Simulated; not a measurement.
Candidate structures and what became of them. AsH2. Multiplicity 2 throughout.

The numbers are results of frozen-core MP2/def2-TZVP, unrestricted, not measurements.

```
      start  first stationary point        final structure  point group  ΔE (kcal/mol)
-  --------  ----------------------  ---------------------  -----------  -------------
A   bent 90                 minimum  same bonds, bent, 91°          C2v            0.0
B  bent 120                 minimum  same bonds, bent, 91°          C2v            0.0
C    linear                 minimum  same bonds, bent, 91°          C2v            0.0
D  bent 150                 minimum  same bonds, bent, 91°          C2v            0.0
```

ΔE is the electronic energy of the final structure above the lowest one found. Bonds are judged by distance (1.2 times the sum of covalent radii, 1.32 for bridging hydrogen, 1.5 where pieces are held stiffly; atoms across a flat four-ring of two O, N, S or halogen bridges, and doubly bridged s-block atoms, are not joined). A few starts can't show that the lowest structure is among them.
C: The run left the line of its start without a push: numerical noise or an electronic solution of lower symmetry bent it.
